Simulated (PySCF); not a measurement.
# How methods differ on the excitation energy of At⁺

At⁺ [Xe] 4f14 5d10 6s2 6p4 (3P) → At⁺ [Xe] 4f14 5d10 6s2 6p3 7s1 (5S), as a difference of total energies. Computed with PySCF 2.14 in aug-cc-pwCVTZ-DK3 with one added diffuse shell each of s, d, f type (12s10p9d6f1g, 138 functions), with scalar relativity by spin-free X2C-1e. Correlated levels: valence: [Xe] 4f14 5d10 frozen; valence and next inner shell: [Kr] 4d10 4f14 frozen. The calculations carry no spin-orbit coupling.

```
                                method  excitation energy (eV)
                                   UHF                   7.977
                                   LDA                   8.587
                                   PBE                   8.393
                                  PBE0                   8.516
                                r2SCAN                   8.708
                         MP2 (valence)                   8.249
                     SCS-MP2 (valence)                   8.470
    MP2 (valence and next inner shell)                   8.296
SCS-MP2 (valence and next inner shell)                   8.467
```

Q: How much does correlation contribute at MP2 (valence and next inner shell)?

A: 8.296 − (7.977) = 0.319 eV, measured against UHF.

Spin-orbit coupling is strong in these open shells (close to jj coupling). The scalar numbers leave it out and a first-order estimate fails, so it can dominate the gap to the real levels.

The promoted electron is Rydberg-like, and one or two diffuse shells describe it only roughly, which tends to raise the upper state.
